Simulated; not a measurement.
Reactions of CH3KS, SMILES `C[S][K]`.

Program: an electronic-structure code. Geometries: PBE0-D4/def2-TZVP. ΔE: electronic, gas phase. CCSD(T)/CBS is the MP2 limit (def2-TZVPP, def2-QZVPP) plus CCSD(T) − MP2 in def2-TZVPP, frozen cores. This one scheme is used for every species, atoms too. No spin–orbit coupling; open shells (•) take unrestricted orbitals. Spin–orbit coupling would lower the free atoms: a little for C, S. Elements past krypton have def2 core potentials. Bonds to Br, Ge, I, K, Y are less sure, by a few kJ/mol each and by 10 to 20 or more in all where they break to atoms, as the def2 sets lack core-valence functions. Scalar relativity is left out up to krypton. Each species was taken in one conformer, which may not be the lowest.

```tsv
reaction	CCSD(T)/CBS(def2) (kJ/mol)
`C[S][K]` + H₂ → `[KH]` + CH₃SH	144
`C[S][K]` + `N[Si]Cl` → `[Cl][K]` + `CS[Si]N`	-80
`C[S][K]` + `FC([SiH3])S` → `[F][K]` + `CSC([SiH3])S`	-93
`C[S][K]` + `Cl[SiH](Cl)I` → `[K][I]` + `CS[SiH](Cl)Cl`	-132
`C[S][K]` + `[OH][Y]([OH])[OH]` → `C[O][Y]([OH])[OH]` + `[SH][K]`	14
`C[S][K]` + HCl → `[Cl][K]` + CH₃SH	?
`C[S][K]` + `[OH][Ge][Cl]` → `[OH][K]` + `C[S][Ge][Cl]`	?
`C[S][K]` → C• + 3 H• + K• + S•	?
`C[S][K]` → `[CH2]` (triplet) + `[SH][K]`	394
`C[S][K]` + HBr → `[K][Br]` + CH₃SH	-135
```

Problem. Fill in the missing values. (Best estimate.)

Solution. Computed: `C[S][K]` + HCl → `[Cl][K]` + CH₃SH: -114.8 kJ/mol; `C[S][K]` + `[OH][Ge][Cl]` → `[OH][K]` + `C[S][Ge][Cl]`: +26.7 kJ/mol; `C[S][K]` → C• + 3 H• + K• + S•: +1850.4 kJ/mol.

Largest T1 diagnostic: 0.017, for `[KH]`.

Wall-clock times of runs on species here (2 to 13 atoms): PBE0-D4/def2-TZVPP single point (23 runs), 0.05 to 9.5 s each on 2 to 4 threads; MP2/def2-QZVPP single point (9 runs), 7 to 36 s each on 2 to 4 threads, plus one NVIDIA H100 GPU for one of the runs. They ran on various AMD EPYC, Arm Neoverse and Intel Xeon processors (where recorded). Some hosts and some GPUs were shared, and the program was a development build.
